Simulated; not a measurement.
Harmonic frequencies (cm⁻¹) at PBE0-D4/def2-TZVP from the program: 54, 139, 157, 160, 173, 248, 293, 351, 370, 403, 426, 453, 541, 568, 581, 597, 624, 687, 732, 736, 784, 818, 888, 916, 1271, 1442, 1446, 1891, 1900, 2172, 2202, 2213, 2692, 3049, 3134, 3147.

Each molecule was computed in one conformer, which needn't be the lowest.

Which molecule is it?
A. `C/[C]([GaH2])=C\[S][AlH2]`
B. `[CH3][AlH][SiH2]S[SiH3]`
C. `C[SiH](S)[SiH2][AlH2]`
D. `[SiH3][CH2][AlH][S][SiH3]`

C.

Wall times of runs on species here: PBE0-D4/def2-TZVP vibrational analysis (4 runs), 81 s to 5.4 min each. They ran on 2 to 4 threads of AMD EPYC 7R13 or Arm Neoverse V2 (where recorded), plus one NVIDIA H100 GPU for one of the runs. Some shared hosts and GPUs; development build.
